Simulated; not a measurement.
Nudged elastic band run: C₅H₁₂Si

The input (input.yaml):

```yaml
crystal:
  periodic: [false, false, false]
  atoms:
    - { symbol: C, position_ang: [0.488645, -2.119794, -0.695619] }
    - { symbol: C, position_ang: [1.083009, -1.177622, 0.06144] }
    - { symbol: C, position_ang: [0.99162, 0.343252, -0.133711] }
    - { symbol: C, position_ang: [0.483441, 0.755349, -1.551491] }
    - { symbol: Si, position_ang: [-0.112779, 1.078651, 1.239463] }
    - { symbol: C, position_ang: [-1.854344, 0.380068, 1.100768] }
    - { symbol: H, position_ang: [-0.12136, -1.870445, -1.578817] }
    - { symbol: H, position_ang: [0.588586, -3.192911, -0.461759] }
    - { symbol: H, position_ang: [1.678886, -1.493977, 0.941524] }
    - { symbol: H, position_ang: [2.014665, 0.760874, 0.004608] }
    - { symbol: H, position_ang: [0.522412, 1.856537, -1.670675] }
    - { symbol: H, position_ang: [-0.563056, 0.430821, -1.713509] }
    - { symbol: H, position_ang: [1.109618, 0.297736, -2.343385] }
    - { symbol: H, position_ang: [0.458646, 0.743071, 2.538565] }
    - { symbol: H, position_ang: [-0.139483, 2.531182, 1.104074] }
    - { symbol: H, position_ang: [-2.48958, 0.709226, 1.942603] }
    - { symbol: H, position_ang: [-2.343124, 0.703943, 0.164822] }
    - { symbol: H, position_ang: [-1.833501, -0.724461, 1.102897] }
basis:
  gaussian: { orbitals: STO-3G }
hamiltonian:
  xc: revpbe
  dispersion: d4
neb:
  order_check: false
  images: 9
  f_tol: 0.05
  max_iterations: 31
  spring: 0.5
  final_atoms:
    - { symbol: C, position_ang: [0.50071572, -2.14458936, -0.60237976] }
    - { symbol: C, position_ang: [1.08863097, -1.17147048, 0.11982062] }
    - { symbol: C, position_ang: [0.99417953, 0.34043873, -0.13412848] }
    - { symbol: C, position_ang: [0.49913536, 0.69672541, -1.57134931] }
    - { symbol: Si, position_ang: [-0.1287216, 1.12053109, 1.19924874] }
    - { symbol: C, position_ang: [-1.87012898, 0.42255466, 1.05320858] }
    - { symbol: H, position_ang: [-0.10622893, -1.93347729, -1.49761319] }
    - { symbol: H, position_ang: [0.60475147, -3.20731074, -0.32621318] }
    - { symbol: H, position_ang: [1.68038804, -1.45199722, 1.01470632] }
    - { symbol: H, position_ang: [2.01402573, 0.76725541, -0.00101412] }
    - { symbol: H, position_ang: [0.52932545, 1.7933075, -1.72993203] }
    - { symbol: H, position_ang: [-0.5423154, 0.35656378, -1.73390462] }
    - { symbol: H, position_ang: [1.13891561, 0.21707798, -2.33906097] }
    - { symbol: H, position_ang: [0.42109159, 0.82157264, 2.51637747] }
    - { symbol: H, position_ang: [-0.14836748, 2.56841001, 1.02098839] }
    - { symbol: H, position_ang: [-1.85082074, -0.68203782, 1.07371306] }
    - { symbol: H, position_ang: [-2.51409155, 0.7662309, 1.88270565] }
    - { symbol: H, position_ang: [-2.34818381, 0.7317148, 0.10662483] }
  initial_path:
    images:
      - { positions_ang: [[0.488645, -2.119794, -0.695619], [1.083009, -1.177622, 0.06144], [0.99162, 0.343252, -0.133711], [0.483441, 0.755349, -1.551491], [-0.112779, 1.078651, 1.239463], [-1.854344, 0.380068, 1.100768], [-0.12136, -1.870445, -1.578817], [0.588586, -3.192911, -0.461759], [1.678886, -1.493977, 0.941524], [2.014665, 0.760874, 0.004608], [0.522412, 1.856537, -1.670675], [-0.563056, 0.430821, -1.713509], [1.109618, 0.297736, -2.343385], [0.458646, 0.743071, 2.538565], [-0.139483, 2.531182, 1.104074], [-2.48958, 0.709226, 1.942603], [-2.343124, 0.703943, 0.164822], [-1.833501, -0.724461, 1.102897]] }
      - { positions_ang: [[0.52037336, -2.13613229, -0.73519434], [1.07351341, -1.18931521, 0.04166433], [0.96932269, 0.33047578, -0.14083834], [0.48754478, 0.76177884, -1.54752579], [-0.11531181, 1.06526088, 1.24677927], [-1.86018315, 0.39386231, 1.12556774], [-0.07737277, -1.87598448, -1.62545373], [0.63091349, -3.19345722, -0.51285157], [1.657591, -1.51060066, 0.93149684], [1.99699052, 0.74526316, 0.00595128], [0.50646825, 1.859557, -1.64769689], [-0.5660834, 0.43829022, -1.71575536], [1.09299988, 0.32425434, -2.34352875], [0.46050968, 0.72087666, 2.55164519], [-0.12864263, 2.52204732, 1.12431518], [-2.49198775, 0.79680613, 1.67757928], [-2.26412265, 0.45414624, 0.28745567], [-1.93022188, -0.49562905, 1.328188]] }
      - { positions_ang: [[0.55210171, -2.15247058, -0.77476969], [1.06401782, -1.20100842, 0.02188865], [0.94702538, 0.31769957, -0.14796567], [0.49164857, 0.76820868, -1.54356057], [-0.11784461, 1.05187076, 1.25409553], [-1.8660223, 0.40765663, 1.15036748], [-0.03338555, -1.88152395, -1.67209046], [0.67324097, -3.19400343, -0.56394414], [1.63629599, -1.52722431, 0.92146968], [1.97931603, 0.72965233, 0.00729456], [0.49052449, 1.862577, -1.62471877], [-0.56911081, 0.44575943, -1.71800172], [1.07638175, 0.35077268, -2.3436725], [0.46237336, 0.69868232, 2.56472537], [-0.11780226, 2.51291264, 1.14455636], [-2.49439549, 0.88438627, 1.41255557], [-2.1851213, 0.20434949, 0.41008933], [-2.02694276, -0.26679709, 1.553479]] }
      - { positions_ang: [[0.58383007, -2.16880887, -0.81434503], [1.05452223, -1.21270164, 0.00211298], [0.92472807, 0.30492335, -0.15509301], [0.49575235, 0.77463852, -1.53959536], [-0.12037742, 1.03848064, 1.2614118], [-1.87186146, 0.42145094, 1.17516721], [0.01060168, -1.88706343, -1.71872719], [0.71556846, -3.19454965, -0.61503672], [1.61500099, -1.54384797, 0.91144252], [1.96164155, 0.71404149, 0.00863784], [0.47458074, 1.865597, -1.60174066], [-0.57213821, 0.45322865, -1.72024808], [1.05976363, 0.37729101, -2.34381626], [0.46423704, 0.67648798, 2.57780556], [-0.10696189, 2.50377795, 1.16479753], [-2.49680324, 0.9719664, 1.14753185], [-2.10611995, -0.04544727, 0.532723], [-2.12366365, -0.03796514, 1.77877]] }
      - { positions_ang: [[0.61555842, -2.18514716, -0.85392037], [1.04502664, -1.22439485, -0.01766269], [0.90243077, 0.29214714, -0.16222034], [0.49985613, 0.78106836, -1.53563015], [-0.12291023, 1.02509051, 1.26872806], [-1.87770061, 0.43524525, 1.19996695], [0.05458891, -1.8926029, -1.76536391], [0.75789594, -3.19509586, -0.66612929], [1.59370599, -1.56047162, 0.90141536], [1.94396706, 0.69843066, 0.00998112], [0.45863698, 1.86861701, -1.57876255], [-0.57516561, 0.46069787, -1.72249444], [1.04314551, 0.40380935, -2.34396001], [0.46610073, 0.65429364, 2.59088574], [-0.09612152, 2.49464327, 1.18503871], [-2.49921098, 1.05954654, 0.88250814], [-2.0271186, -0.29524402, 0.65535666], [-2.22038453, 0.19086681, 2.004061]] }
      - { positions_ang: [[0.64728678, -2.20148545, -0.89349571], [1.03553104, -1.23608806, -0.03743837], [0.88013346, 0.27937092, -0.16934768], [0.50395991, 0.7874982, -1.53166494], [-0.12544303, 1.01170039, 1.27604433], [-1.88353976, 0.44903956, 1.22476669], [0.09857614, -1.89814238, -1.81200064], [0.80022343, -3.19564208, -0.71722186], [1.57241098, -1.57709528, 0.8913882], [1.92629258, 0.68281982, 0.01132441], [0.44269323, 1.87163701, -1.55578444], [-0.57819302, 0.46816709, -1.72474081], [1.02652738, 0.43032769, -2.34410376], [0.46796441, 0.6320993, 2.60396593], [-0.08528115, 2.48550859, 1.20527989], [-2.50161873, 1.14712667, 0.61748442], [-1.94811725, -0.54504078, 0.77799033], [-2.31710541, 0.41969876, 2.22935201]] }
      - { positions_ang: [[0.61797257, -2.19010623, -0.83527252], [1.04615103, -1.22316455, -0.00598657], [0.90294267, 0.29158448, -0.16230384], [0.502995, 0.76934364, -1.53960181], [-0.12609875, 1.03346653, 1.26068521], [-1.8808576, 0.44374258, 1.19045507], [0.05761512, -1.90520936, -1.74912315], [0.76112904, -3.19797581, -0.63902013], [1.59400639, -1.55207567, 0.91605182], [1.94383921, 0.69970694, 0.0088567], [0.46001967, 1.85597111, -1.59061396], [-0.57101749, 0.44584643, -1.72657357], [1.04900503, 0.38767775, -2.3430952], [0.45858984, 0.66999397, 2.58644824], [-0.09789842, 2.50208887, 1.16842159], [-2.37145913, 0.78129377, 0.70873015], [-2.06131211, -0.28278644, 0.99893339], [-2.32332109, 0.48210197, 1.80480657]] }
      - { positions_ang: [[0.58865836, -2.17872701, -0.77704933], [1.05677102, -1.21024103, 0.02546523], [0.92575189, 0.30379805, -0.15526], [0.50203009, 0.75118909, -1.54753868], [-0.12675446, 1.05523267, 1.24532609], [-1.87817545, 0.4384456, 1.15614345], [0.01665411, -1.91227634, -1.68624566], [0.72203464, -3.20030954, -0.56081839], [1.6156018, -1.52705605, 0.94071545], [1.96138584, 0.71659406, 0.00638899], [0.47734612, 1.8403052, -1.62544347], [-0.56384197, 0.42352576, -1.72840633], [1.07148268, 0.3450278, -2.34208664], [0.44921528, 0.70788864, 2.56893054], [-0.11051568, 2.51866916, 1.13156329], [-2.24129953, 0.41546087, 0.79997588], [-2.17450697, -0.02053211, 1.21987646], [-2.32953677, 0.54450518, 1.38026114]] }
      - { positions_ang: [[0.55934415, -2.16734779, -0.71882614], [1.067391, -1.19731751, 0.05691702], [0.9485611, 0.31601161, -0.14821616], [0.50106518, 0.73303453, -1.55547556], [-0.12741017, 1.07699881, 1.22996697], [-1.87549329, 0.43314862, 1.12183182], [-0.0243069, -1.91934332, -1.62336817], [0.68294025, -3.20264327, -0.48261666], [1.63719721, -1.50203644, 0.96537907], [1.97893247, 0.73348118, 0.00392129], [0.49467256, 1.8246393, -1.66027299], [-0.55666644, 0.4012051, -1.73023909], [1.09396032, 0.30237786, -2.34107808], [0.43984072, 0.7457833, 2.55141285], [-0.12313295, 2.53524944, 1.09470499], [-2.11113993, 0.04962797, 0.8912216], [-2.28770183, 0.24172223, 1.44081952], [-2.33575245, 0.60690838, 0.9557157]] }
      - { positions_ang: [[0.53002994, -2.15596857, -0.66060295], [1.07801099, -1.184394, 0.08836882], [0.97137031, 0.32822517, -0.14117232], [0.50010027, 0.71487997, -1.56341243], [-0.12806589, 1.09876495, 1.21460786], [-1.87281113, 0.42785164, 1.0875202], [-0.06526791, -1.92641031, -1.56049068], [0.64384586, -3.20497701, -0.40441492], [1.65879262, -1.47701683, 0.9900427], [1.9964791, 0.75036829, 0.00145358], [0.51199901, 1.8089734, -1.69510251], [-0.54949092, 0.37888444, -1.73207186], [1.11643797, 0.25972792, -2.34006952], [0.43046615, 0.78367797, 2.53389516], [-0.13575021, 2.55182973, 1.05784669], [-1.98098033, -0.31620492, 0.98246733], [-2.40089669, 0.50397657, 1.66176258], [-2.34196813, 0.66931159, 0.53117027]] }
      - { positions_ang: [[0.50071572, -2.14458936, -0.60237976], [1.08863097, -1.17147048, 0.11982062], [0.99417953, 0.34043873, -0.13412848], [0.49913536, 0.69672541, -1.57134931], [-0.1287216, 1.12053109, 1.19924874], [-1.87012898, 0.42255466, 1.05320858], [-0.10622893, -1.93347729, -1.49761319], [0.60475147, -3.20731074, -0.32621318], [1.68038804, -1.45199722, 1.01470632], [2.01402573, 0.76725541, -0.00101412], [0.52932545, 1.7933075, -1.72993203], [-0.5423154, 0.35656378, -1.73390462], [1.13891561, 0.21707798, -2.33906097], [0.42109159, 0.82157264, 2.51637747], [-0.14836748, 2.56841001, 1.02098839], [-1.85082074, -0.68203782, 1.07371306], [-2.51409155, 0.7662309, 1.88270565], [-2.34818381, 0.7317148, 0.10662483]] }
```

Command:

```bash
$ dft run input.yaml --threads 1 --pin off --max-ram 2048MiB --backend cpu --events-out ev --progress --plain --runs-dir out
```

Output, in part (warnings, iteration lines, the closing report on the highest movable image, with atoms numbered from 0):

```
NEB end point (image 0): max|allowed force component| = 7.253e-3 eV/Å (the criterion of neb.relax_end_points is 1.000e-2)
NEB end point (image 10): max|allowed force component| = 8.425e-3 eV/Å (the criterion of neb.relax_end_points is 1.000e-2)
NEB iter   1: max|band force component| = 3.010e2 eV/Å  barrier→ = 84.3306 eV  barrier← = 84.3306 eV  Δτ_max = 0.1990 Å  (242 SCF iters)
NEB iter   2: max|band force component| = 1.144e2 eV/Å  barrier→ = 37.6104 eV  barrier← = 37.6104 eV  Δτ_max = 0.1610 Å  (221 SCF iters)
NEB iter   3: max|band force component| = 5.078e1 eV/Å  barrier→ = 17.8300 eV  barrier← = 17.8300 eV  Δτ_max = 0.1944 Å  (222 SCF iters)
NEB iter   4: max|band force component| = 1.970e1 eV/Å  barrier→ = 8.8950 eV  barrier← = 8.8950 eV  Δτ_max = 0.1887 Å  (220 SCF iters)
NEB iter   5: max|band force component| = 9.684e0 eV/Å  barrier→ = 3.6810 eV  barrier← = 3.6809 eV  Δτ_max = 0.1985 Å  (218 SCF iters)
NEB iter   6: max|band force component| = 3.781e0 eV/Å  barrier→ = 1.1322 eV  barrier← = 1.1322 eV  Δτ_max = 0.2000 Å  (223 SCF iters)
NEB iter   7: max|band force component| = 7.737e0 eV/Å  barrier→ = 1.7710 eV  barrier← = 1.7710 eV  Δτ_max = 0.1002 Å  (217 SCF iters)
NEB iter   8: max|band force component| = 1.452e0 eV/Å  barrier→ = 0.2117 eV  barrier← = 0.2116 eV  Δτ_max = 0.1654 Å  (223 SCF iters)
NEB iter   9: max|band force component| = 5.095e-1 eV/Å  barrier→ = 0.0647 eV  barrier← = 0.0646 eV  CI = image 8  Δτ_max = 0.1219 Å  (221 SCF iters)
NEB iter  10: max|band force component| = 2.196e-1 eV/Å  barrier→ = 0.0533 eV  barrier← = 0.0532 eV  CI = image 8  Δτ_max = 0.0924 Å  (224 SCF iters)
NEB iter  11: max|band force component| = 1.151e-1 eV/Å  barrier→ = 0.0433 eV  barrier← = 0.0432 eV  CI = image 8  Δτ_max = 0.0446 Å  (224 SCF iters)
NEB iter  12: max|band force component| = 8.530e-2 eV/Å  barrier→ = 0.0426 eV  barrier← = 0.0426 eV  CI = image 8  Δτ_max = 0.0185 Å  (225 SCF iters)
NEB iter  13: max|band force component| = 2.857e-2 eV/Å  barrier→ = 0.0413 eV  barrier← = 0.0413 eV  CI = image 8  Δτ_max = 0.0000 Å  (381 SCF iters)
Total energy: -13101.50462749 eV, -481.4714145415 hartree
Atom 0 at     0.457343    -2.115968    -0.671405 Å, force     0.001960     0.005049     0.025954 eV/Å
Atom 1 at     1.066980    -1.175931     0.076817 Å, force    -0.010450     0.002361     0.003512 eV/Å
Atom 2 at     1.000569     0.344322    -0.130162 Å, force    -0.009887    -0.018883    -0.015957 eV/Å
Atom 3 at     0.518024     0.751709    -1.558101 Å, force    -0.002032     0.011010    -0.001445 eV/Å
Atom 4 at    -0.121923     1.102410     1.217554 Å, force    -0.003256    -0.008404    -0.007014 eV/Å
Atom 5 at    -1.854813     0.360879     1.100419 Å, force     0.024454    -0.005689    -0.012098 eV/Å
Atom 6 at    -0.143551    -1.869528    -1.561586 Å, force     0.004285     0.008084    -0.002040 eV/Å
Atom 7 at     0.535940    -3.186954    -0.420155 Å, force     0.003622    -0.003887    -0.014329 eV/Å
Atom 8 at     1.652926    -1.494653     0.962618 Å, force    -0.001196    -0.002315     0.001214 eV/Å
Atom 9 at     2.025938     0.750759     0.021299 Å, force     0.000000     0.002255     0.004508 eV/Å
Atom 10 at     0.572100     1.851445    -1.684571 Å, force     0.004667     0.000320    -0.003033 eV/Å
Atom 11 at    -0.530345     0.440058    -1.733875 Å, force    -0.004625    -0.001750     0.008167 eV/Å
Atom 12 at     1.148981     0.280123    -2.337885 Å, force     0.002660    -0.001223     0.000437 eV/Å
Atom 13 at     0.462632     0.830290     2.526006 Å, force    -0.002596     0.002917    -0.006224 eV/Å
Atom 14 at    -0.165986     2.548396     1.025772 Å, force    -0.007252    -0.003078     0.004398 eV/Å
Atom 15 at    -1.924244    -0.337183     0.246776 Å, force     0.007936     0.000790     0.001322 eV/Å
Atom 16 at    -2.112836    -0.207403     2.010725 Å, force    -0.000158    -0.005069     0.016763 eV/Å
Atom 17 at    -2.625431     1.138729     0.961553 Å, force    -0.008131     0.017512    -0.004134 eV/Å
Dipole moment:    -0.025055     0.093223     0.038767 e Å
```

The run converged. The profile has 2 maxima (images 3, 8) with wells between them (image 5): this band takes more than one step, which may be the mechanism or a detour left from its start path. Another band between the same ends (9 images) ends at a top of the same energy, where a vibrational analysis finds 1 clearly imaginary mode. Limits of this set-up: minimal basis.

Final band (atoms are numbered from 1 in the order of the input):

```tsv
image	path coordinate (Å)	energy (kcal/mol)	dihedral C3–Si5–C6–H17 (°)
0	0.00	0.0	-65
1	0.72	0.2	-47
2	1.45	0.7	-23
3	2.17	0.9	2
4	2.89	0.4	26
5	3.60	0.0	50
6	4.32	0.1	69
7	5.04	0.7	92
8	5.76	1.0	117
9	6.60	0.4	145
10	7.45	0.0	173
```

The run took 14 min on 1 thread of Arm Neoverse N1, on a shared host, peak memory 0.11 GiB.
